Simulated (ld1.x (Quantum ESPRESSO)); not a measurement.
Transferability test, RRKJ potential for astatine (At)

- Element: astatine
- Generator: ld1.x (Quantum ESPRESSO) 7.5
- Type: norm-conserving RRKJ (Kleinman–Bylander form)
- Functional: PBE
- Relativity: scalar-relativistic
- Frozen core: [Xe] 4f14 5d10
- Valence charge: 7
- Reference configuration: 6s2 6p5
- Partial waves: 6s (bound): rc 1.55 bohr; 6p (bound): rc 1.65 bohr
- Local potential: all-electron potential smoothed inside 1.50 bohr (lloc = -1)
- Core correction: Bessel-smoothed model core inside 1.60 bohr

Energies are relative to the spin-unpolarised reference configuration 6s2 6p5; without spin polarisation the order of configurations can differ from experiment.

| valence configuration | charge | ΔE all-electron (eV) | error AE − PS (meV) |
| --- | --- | --- | --- |
| 6s2 6p4 | +1 | 10.484 | -24 |
| 6s2 6p3 | +2 | 29.187 | -106 |
| 6s2 6p2 | +3 | 56.813 | -258 |
| 6s2 6p4.5 | +0.5 | 4.267 | -6.3 |
| 6s2 6p5.3 | -0.3 | -1.676 | -0.3 |
| 6s2 6p1 | +4 | 93.928 | -479 |

Question: What are ΔE and the potential's error for 6s1 6p6?

Answer: ΔE = 12.865 eV all-electron; the error (AE − PS) is -43 meV.

Levels in the configuration 6s2 6p3:

```
level  all-electron (eV)  pseudo (eV)
   6s            -37.239      -37.447
   6p            -23.073      -23.177
```

Note: ghost states, extra bound levels that the all-electron valence spectrum of the same l lacks: s at -129.2 eV, d at -30.0 eV, p at -25.7 eV. A true bound ghost makes a file unfit for plane-wave use.

Timing: the calculation behind this needed 1.3 s of wall time on one thread (processor not recorded).
